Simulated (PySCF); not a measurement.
## Computed data sheet: Cu(CO)I, `[O+]#[C-]->[Cu][I]`

Species: Cu(CO)I, CCuIO (singlet state).
Geometry (PBE0-D3(BJ)/def2-SVP, Å), atoms numbered from 1 in this order:
```xyz
4
CCuIO angstrom
Cu    -0.0113    0.0095   -0.5996
C      0.0004   -0.0001    1.2300
O      0.0172   -0.0144    2.3589
I     -0.0063    0.0051   -2.9893
```

From PBE0-D3(BJ)/def2-SVP geometry optimisation, gas phase, def2 core potentials past Kr (PySCF):

- Point group: C∞v
- Rotational constant B (linear): 0.773 GHz

**wB97X-D/def2-SVPD ground state, ΔSCF and vertical TDDFT (core frozen in the response) (PySCF)**

* Dipole moment: 5.06 D
* HOMO energy: -8.62 eV
* LUMO energy: -1.00 eV
* HOMO–LUMO gap: 7.62 eV
* Lowest singlet excitation: 3.86 eV (321 nm, f = 0.000)
* Strongest line among the 15 lowest singlet transitions: S4 at 4.47 eV (278 nm, f = 0.226)
* Lowest triplet excitation (Tamm–Dancoff): 3.72 eV
* Static isotropic polarisability: 76.9 au
* Vertical ionisation energy: 9.03 eV
* Vertical electron affinity: 0.67 eV

**B3LYP/pcSseg-1 (pcSseg-2 on Cu, def2-TZVP on I) ground state and GIAO shieldings (PySCF)**

* 13C chemical shifts (computed TMS as zero) by class: 162.3 (C2) ppm

Monoisotopic mass from the formula: 217.8290 u.

No computed singlet falls in the visible range (750 to 380 nm, 1.65 to 3.26 eV); S1 lies 0.60 eV above its blue end. −ε(LUMO) is 1.00 eV against a ΔSCF electron affinity of 0.67 eV. The polarisability is 11.39 Å³ as a volume (1 au = 0.148185 Å³). The principal polarisabilities are 58.7, 58.7 and 113.2 au; their mean is the isotropic value. From the two ΔSCF values, the fundamental gap I − A is 8.36 eV and the Mulliken electronegativity (I + A)/2 is 4.85 eV. S1 lies 3.76 eV below the HOMO–LUMO gap.

Atoms past krypton carry effective core potentials; spin–orbit coupling is left out.

Time and hardware: 3 timed runs behind this (inputs of 4 atoms) needed 12 to 24 s of wall time each, on one thread (processor not recorded). Of these: PBE0-D3(BJ)/def2-SVP geometry optimisation, 19 s; TDDFT wB97X-D/def2-SVPD, 24 s. Each time covers all that its run computed.
